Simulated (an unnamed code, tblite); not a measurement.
Cost and result up the ladder for GeEtBr3 (C2H5Br3Ge) (11 atoms). Total charge 0; singlet. Geometry: PBE-D4/def2-SVP.

```csv
atom,x (Å),y (Å),z (Å)
Ge1,1.1217,0.7763,-0.4441
C2,-0.6962,0.3620,0.1809
C3,-0.9166,-1.1306,0.4176
H4,-1.3718,0.7779,-0.5953
H5,-0.8301,0.9673,1.1017
H6,-1.9520,-1.3159,0.7684
H7,-0.7649,-1.7171,-0.5107
H8,-0.2241,-1.5281,1.1865
Br9,1.5640,-0.3360,-2.4398
Br10,2.6909,0.0853,1.1296
Br11,1.3793,3.0588,-0.7948
```

The unnamed code on 2 threads of AMD EPYC 7R13 on a shared host and a share (18 GiB) of an NVIDIA H100 80GB HBM3; xTB runs through tblite. Times are rough, summed over both states, and most runs start from the orbitals of an earlier one. PBE0-D4/def2-TZVP serves as the yardstick here, not as an exact answer. The other state is a doublet.

The xTB rows come from tblite. HOMO above LUMO, or a gap near zero within one spin, warns that the state may not be the lowest or that an electron is smeared out.

Raw xTB energies of ions are shifted by several eV.

```csv
level,functions,wall time,vertical IE (eV),difference from PBE0-D4/def2-TZVP (eV),remarks
GFN1-xTB,54,–,14.23,4.08,–
GFN2-xTB,49,–,14.47,4.32,–
PBE-D4/def2-TZVP,284,6.3 s,9.60,-0.54,gap within one spin near zero (+1 doublet)
B97M-V/def2-TZVP,284,9.6 s,9.90,-0.24,–
PBE0-D4/def2-TZVP (with forces),284,10 s,10.15,0.00,–
```
